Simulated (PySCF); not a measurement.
Unrelated species, one level of theory. Level of theory: TDDFT PBE0/def2-SVPD, vertical, gas phase, core orbitals frozen in the response (PySCF). Geometries: GFN2-xTB; one conformer of each isolated species. Triplets are in the Tamm–Dancoff approximation.

Question: Rank by computed lowest singlet excitation energy, highest first.
A. `O=C1CC[C@@H](F)C1`
B. `C=C(C=O)[SiH]([SiH3])[SiH3]`
C. `C=C(F)C(=O)CC`
D. `CCCN1C=CC=N1`
E. `Cc1cnn(C)c1C`
F. `c1c(F)ccc(c1C)N`
G. `CCCn1ccnc1`
H. `[H]/N=C/[C@@H]1CC[C@H]1N=C`

Answer: D (6.50 eV), G (6.12 eV), E (5.91 eV), H (4.86 eV), F (4.68 eV), A (4.30 eV), C (3.84 eV), B (3.64 eV).

```csv
SMILES,S1 (eV),LUMO (eV),HOMO (eV),f (S1),gap (eV),T1 (eV),S1 mainly
CCCn1cccn1,6.50,0.37,-7.11,0.124,7.47,4.74,H→L (64%)
CCCn1ccnc1,6.12,0.40,-6.59,0.033,6.98,4.54,H→L (88%)
Cc1cnn(C)c1C,5.91,0.53,-6.44,0.000,6.97,4.50,H→L (98%)
[H]/N=C/[C@@H]1CC[C@H]1N=C,4.86,-0.58,-7.34,0.001,6.76,4.04,H→L (47%)
Cc1cc(F)ccc1N,4.68,-0.25,-5.88,0.062,5.63,3.71,H→L (91%)
O=C1CC[C@@H](F)C1,4.30,-0.82,-7.36,0.000,6.54,3.74,H→L (98%)
C=C(F)C(=O)CC,3.84,-1.94,-7.80,0.000,5.86,3.32,H→L (98%)
C=C(C=O)[SiH]([SiH3])[SiH3],3.64,-2.24,-7.78,0.001,5.54,3.13,H→L (95%)
```

H and L stand for HOMO and LUMO.

Mean S1 by what the SMILES shows (count): an aromatic ring 5.80 eV (4); a double or triple bond but no aromatic ring 4.16 eV (4).

- `CCCn1cccn1`: Löwdin shares by element: HOMO carbon 50% or more, nitrogen 29% (atoms not listed hold the other 21%); LUMO nitrogen 33%, carbon 28% or more (atoms not listed hold the other 39%).
- `CCCn1ccnc1`: Löwdin shares by element: HOMO carbon 73% or more, nitrogen 10% or more (atoms not listed hold the other 17%); LUMO carbon 34% or more, hydrogen 10% or more (atoms not listed hold the other 55%).
- `Cc1cnn(C)c1C`: Löwdin shares by element: HOMO carbon 48% or more, nitrogen 29% (atoms not listed hold the other 24%); LUMO carbon 33% or more, hydrogen 16% or more (atoms not listed hold the other 51%).
- `[H]/N=C/[C@@H]1CC[C@H]1N=C`: Löwdin shares by element: HOMO nitrogen 53%, carbon 15% or more (atoms not listed hold the other 32%); LUMO carbon 39% or more, nitrogen 37% (atoms not listed hold the other 24%).
- `Cc1cc(F)ccc1N`: Löwdin shares by element: HOMO carbon 40% or more, nitrogen 24% (atoms not listed hold the other 36%); LUMO carbon 71% or more (atoms not listed hold the other 29%).
- `O=C1CC[C@@H](F)C1`: S1 has the pattern of n→π* at C=O.
- `C=C(F)C(=O)CC`: Löwdin shares by element: HOMO oxygen 59%, carbon 31% or more; LUMO carbon 61% or more, oxygen 22% (atoms not listed hold the other 17%).
- `C=C(C=O)[SiH]([SiH3])[SiH3]`: Löwdin shares by element: HOMO oxygen 48%, carbon 25% or more, hydrogen 8% or more (atoms not listed hold the other 18%); LUMO carbon 66%, oxygen 22%.

Cost: 8 timed runs behind this (TDDFT PBE0/def2-SVPD; inputs of 14 to 18 atoms) took 25 s to 2.3 min of wall time each (median 79 s), on one thread of various AMD EPYC, Arm Neoverse and Intel Xeon processors (where recorded). Some hosts were shared, so the times are rough.
